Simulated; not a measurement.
Reactions of Cl2H5NSi2, SMILES `[SiH3]N[SiH](Cl)Cl`.

Isolated molecules relaxed with PBE0-D4/def2-TZVP; ΔE leaves out vibrations. CBS: MP2 limit from def2 TZ/QZ plus the TZ coupled-cluster correction, frozen cores. This one scheme is used for every species. For Sc outer-core shells are correlated without core-valence functions, which leaves a few kJ/mol of doubt a bond. Scalar relativity is left out up to krypton. One conformer a species, not always the lowest.

(1) Order these by ΔE at CCSD(T)/CBS, lowest first. (An estimate is asked.)
A. `[SiH3]N[SiH](Cl)Cl` + `N#CO` → `N#CO[SiH3]` + `N[SiH](Cl)Cl`
B. `[SiH3]N[SiH](Cl)Cl` + `[CH3][AlH][SiH3]` → `[SiH3][CH2][AlH][SiH3]` + `N[SiH](Cl)Cl`
C. `[SiH3]N[SiH](Cl)Cl` + `C1NCS1` → `[SiH3]N1CSC1` + `N[SiH](Cl)Cl`
D. `[SiH3]N[SiH](Cl)Cl` + `[OH][AlH2]` → `[AlH2][O][SiH3]` + `N[SiH](Cl)Cl`
E. `[SiH3]N[SiH](Cl)Cl` + `[OH][Sc]([OH])[OH]` → `[OH][Sc]([OH])[O][SiH3]` + `N[SiH](Cl)Cl`

Largest T1 diagnostic: 0.016, for `[OH][Sc]([OH])[OH]`.

Results:

(1) E (-61.6 kJ/mol), D (-52.7 kJ/mol), A (-37.1 kJ/mol), C (+10.0 kJ/mol), B (+46.1 kJ/mol).

Wall-clock times of runs on species here (4 to 13 atoms): PBE0-D4/def2-TZVP relaxation (12 runs), 2.9 to 45 s each; PBE0-D4/def2-TZVP vibrational analysis (10 runs), 22 s to 2.9 min each. They ran on 2 to 4 threads of various AMD EPYC, Arm Neoverse and Intel Xeon processors (where recorded). Some hosts were shared, and the program was a development build.
